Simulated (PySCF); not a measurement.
# Structure revision by computed shifts

A compound C4H5N3 gives the data below (simulated from a calculation) and was assigned the structure `Cc1cnncn1`.

¹³C{¹H} NMR (computed): δ 154.7 (CH, 2C), 134.2 (C), 17.9 (CH3).

¹H NMR (400 MHz, computed): δ 9.17 (q, J = 1.0 Hz, 2H), 2.38 (t, J = 1.0 Hz, 3H).

Computed data (PySCF 2.14): B3LYP/pcJ-1 coupling constants (spin–dipole term only in couplings to heteroatoms), σ from GIAO-PBE0/pcSseg-1, structure optimised with GFN2-xTB. Fast rotation and ring inversion assumed for equivalent nuclei, one computed conformer, no relativistic terms, isolated molecule.

Shifts are taken against calculated references (same method and geometry level): ¹H, ¹³C against TMS.

(1) Compare with the shifts computed for the proposed structure, pairing carbons in order of shift.

(2) Which isomer fits?

## Answers

(1) Mapped SMILES: `[CH3:1][c:2]1[cH:3][n:4][n:5][cH:6][n:7]1`; H(Xn) means a hydrogen on atom n.

```json
{"atom": "C2", "computed for proposal": "163.6", "given list": "154.7", "difference": "+8.9"}
{"atom": "C6", "computed for proposal": "162.9", "given list": "154.7", "difference": "+8.2"}
{"atom": "C3", "computed for proposal": "157.8", "given list": "134.2", "difference": "+23.6"}
{"atom": "C1", "computed for proposal": "24.0", "given list": "17.9", "difference": "+6.1"}
```

The rms difference is 13.6 ppm and the largest +23.6 ppm at C3 (aromatic CH next to a ring nitrogen). The proposal also would give 4 carbon signals, not 3. The carbon types in order of shift don't match either: C, CH, CH, CH3 for the proposal against CH, CH, C, CH3 in the data. The proposal doesn't fit.

(2) SMILES Cc1cnnnc1.

1. Carbon types of the structure: 1 × C, 2 × CH, 1 × CH3, which accounts for all hydrogens.
2. δC 154.7: aromatic CH next to a ring nitrogen; the adjacent pyridine-type nitrogen withdraws density from it.
3. δC 134.2: substituted aromatic carbon.
4. δC 17.9: methyl carbon on an aromatic ring; saturated and bonded to C and H only.
5. δH 9.17: hydrogen on an aromatic CH next to a ring nitrogen; ring current plus the neighbouring ring nitrogen.

The data come from this structure; uniqueness wasn't tested.

Multiplet labels drop couplings under 1 Hz and merge nearly equal ones. Shifts are as computed. Against solution values, carbons near 30 ppm lie about +3 ppm off and those near 130 ppm about +5 ppm. Of 1211 compounds with measured shifts, 218 miss one by over three times the rms of a fit or turn the order of signals round; such compounds aren't used in these exercises.

Wall time of the runs with 12 atoms in the input: PBE0/pcSseg-1 NMR shielding (2 runs), 16 to 36 s each; B3LYP/pcJ-1 indirect spin-spin coupling, 37 s. They ran on one thread of Arm Neoverse V2 (where recorded). This isn't a like-for-like benchmark. Some hosts were shared with other jobs.
